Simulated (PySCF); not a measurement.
Several orderings of computed values.

Each SMILES stands for a single optimised conformer of the isolated species, non-relativistic unless stated; the electronic structure was computed with PySCF and density fitting.

The conformers computed, where there is a choice (atom-mapped SMILES and torsion angles):
- `[CH3:1][c:2]1[p:3][cH:4][c:5]([N:6]([CH3:7])[CH3:8])[s:9]1`: C4–C5–N6–C7 178°
- `[CH2:1]=[CH:2][c:3]1[cH:4][p:5][cH:6][p:7][c:8]1[C:9]([CH3:10])=[O:11]`: C1–C2–C3–C4 -48°, P7–C8–C9–C10 -24°
- `[CH:1]#[C:2][CH2:3][S:4][C@H:5]([C:6]#[N:7])[O:8][CH2:9][CH3:10]`: C2–C3–S4–C5 -60°, C3–S4–C5–C6 -69°, S4–C5–O8–C9 -70°, C5–O8–C9–C10 -176°
- `[CH2:1]=[CH:2][C@@:3]([F:4])([Cl:5])[C:6]([CH3:7])=[S:8]`: C1–C2–C3–F4 -7°, C2–C3–C6–C7 154°
- `[CH3:1][c:2]1[s:3][cH:4][p:5][c:6]1[N:7]([CH3:8])[CH3:9]`: P5–C6–N7–C8 23°
- `[NH2:1][C:2](=[O:3])[C:4]1=[CH:5][S:6][CH2:7][CH2:8][CH:9]=[CH:10]1`: N1–C2–C4–C5 158°, H–N1–C2–O3 168°, H–N1–C2–O3 4°
- `[CH3:1][CH2:2][C:3]1=[CH:4][CH:5][C@@H:6]([F:7])[C@H:8]1[F:9]`: C1–C2–C3–C4 0°
- `[CH3:1][CH2:2][CH2:3][C@@H:4]([CH3:5])[S-:6]`: C1–C2–C3–C4 175°, C2–C3–C4–C5 65°
- `[NH:1][c:2]1[cH:3][cH:4][c:5]([CH:6]([F:7])[F:8])[cH:9][cH:10]1`: C4–C5–C6–F7 -63°, H–N1–C2–C3 0°

The conformers of `CCP1(=N)CC[SiH2]CC1`, `[H]/N=C\CC(C)(C)C[SiH2]P` and `FC1=CCCC1` aren't listed.

Question: Rank by HOMO–LUMO gap, lowest first (PBE0/pcSseg-1 at GFN2-xTB geometries).
A. `[H]/N=C\CC(C)(C)C[SiH2]P`
B. `C(CS[C@@H](OCC)C#N)#C`
C. `FC1=CCCC1`
D. `Cc1pcc(N(C)C)s1`
E. `C=Cc1cpcpc1C(C)=O`
F. `N#CC([SiH3])([SiH3])[SiH3]`
G. `C=C[C@@](F)(Cl)C(C)=S`
H. `CCP1(=N)CC[SiH2]CC1`

Answer: G (4.12 eV), E (4.27 eV), D (4.72 eV), B (6.57 eV), H (7.06 eV), A (7.18 eV), C (7.71 eV), F (8.17 eV).

Question: By how much do the two ends of that ranking differ?

Answer: By 4.05 eV, between `N#CC([SiH3])([SiH3])[SiH3]` and `C=C[C@@](F)(Cl)C(C)=S`.

Question: Rank by HOMO energy, highest first (PBE0/pcSseg-1 at GFN2-xTB geometries).
A. `c1sc(c(p1)N(C)C)C`
B. `N#CC([SiH3])([SiH3])[SiH3]`
C. `p1cc(sc1C)N(C)C`
D. `C#CCS[C@H](C#N)OCC`
E. `C=CC1=CP=CP=C1C(C)=O`
F. `NC(=O)C1=CSCCC=C1`

Answer: C (-5.50 eV), A (-5.97 eV), F (-6.18 eV), E (-7.07 eV), D (-7.23 eV), B (-8.65 eV).

Question: Give the two extremes of that set in hartree.

Answer: `N#CC([SiH3])([SiH3])[SiH3]`: -0.318 Eh; `Cc1pcc(N(C)C)s1`: -0.202 Eh.

Question: Rank by dipole moment, highest first (PBE0/pcSseg-1 at GFN2-xTB geometries).
A. `N#CC([SiH3])([SiH3])[SiH3]`
B. `C#CCS[C@H](C#N)OCC`
C. `Cc1pcc(N(C)C)s1`
D. `Cc1scpc1N(C)C`
E. `NC(C1=CSCCC=C1)=O`
F. `C=Cc1cpcpc1C(C)=O`

Answer: E (4.86 D), B (4.39 D), A (3.80 D), C (3.03 D), D (1.63 D), F (1.45 D).

Question: By how much do the two ends of that ranking differ?

Answer: By 3.41 D, between `NC(=O)C1=CSCCC=C1` and `C=Cc1cpcpc1C(C)=O`.

Question: Rank by smallest rotational constant, highest first (GFN2-xTB).
A. `N#CC([SiH3])([SiH3])[SiH3]`
B. `C=C[C@@](F)(Cl)C(C)=S`
C. `CC1=PC=C(N(C)C)S1`
D. `CCC1=C[CH][C@@H](F)[C@H]1F` [radical]
E. `C=Cc1cpcpc1C(C)=O`
F. `[NH]C1=CC=C(C(F)F)C=C1` [radical]
G. `[O-]C#P`
H. `CCC[C@@H](C)[S-]`

Answer: G (5.953 GHz), A (1.490 GHz), H (1.128 GHz), B (1.039 GHz), D (0.900 GHz), F (0.693 GHz), C (0.636 GHz), E (0.480 GHz).

Question: Give the two extremes of that set in cm⁻¹.

Answer: `C=Cc1cpcpc1C(C)=O`: 0.0160 cm⁻¹; `[O-]C#P`: 0.1986 cm⁻¹.

Cost: 14 timed runs behind this (inputs of 3 to 25 atoms) took 4 s to 3.9 min of wall time each (median 48 s), on one thread of various Arm Neoverse and Intel Xeon processors (where recorded). Some hosts were shared with other jobs.
